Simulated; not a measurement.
Values are calculated unless marked as measured or tabulated.
Species: Bh4+. Configuration: [Xe] 4f14 5d10 5f14 6s1.5 6p6 6d3 6f0.5 (fractional occupations, a model configuration). Level of theory: Dirac Kohn-Sham, LDA (Slater exchange, VWN5 correlation), spin-unpolarised, spherical densities, point nucleus; open shells fill j = l - 1/2 first (a radial shooting solver on a logarithmic mesh with Libxc functionals).

Radial electron density D(r) = 4 pi r^2 rho(r):

r (bohr)  D(r) (e/bohr)
0.00123           70.72
0.001444          82.43
0.001681          94.64
0.001972          108.5
0.002314          123.0
0.002716          137.7
0.003187          151.9
0.00374           164.7
0.004389          175.3
0.005151          182.6
0.006044          185.8
0.007093          184.6
0.008324          179.3
0.009768          171.2
0.01146           163.0
0.01345           157.6
0.01579           158.2
0.01853           166.6
0.02157           180.9
0.02531           198.4
0.0297            211.6
0.03485           214.1
0.0409            204.2
0.048             187.8
0.05632           177.0
0.0661            181.8
0.07757           199.9
0.09102           215.1
0.1068            209.5
0.1254            181.9
0.1471            153.5
0.1726            147.2
0.2026            160.2
0.2377            165.1
0.2768            143.5
0.3248            103.7
0.3811            73.29
0.4473            64.32
0.5249            65.15
0.6159            60.88
0.7228            49.34
0.8482            36.50
0.9954            26.33
1.168             18.75
1.371             12.64
1.609             7.753
1.888             4.249
2.215             2.097
2.6              0.9644
3.051            0.4449
3.552            0.2299
4.168            0.1211
4.891           0.05830
5.739           0.02216
6.735          0.006009
7.904          0.001077
9.275         0.0001188

D(r) has 5 maxima, at r = 0.00624, 0.0332, 0.0955, 0.227, 0.525 bohr, and minima at 0.0143, 0.0586, 0.166, 0.454 bohr, inside which lie 2.18, 10.67, 30.43, 63.59 electrons.

Time and hardware: the calculation behind this needed 0.23 s on one thread (processor not recorded).
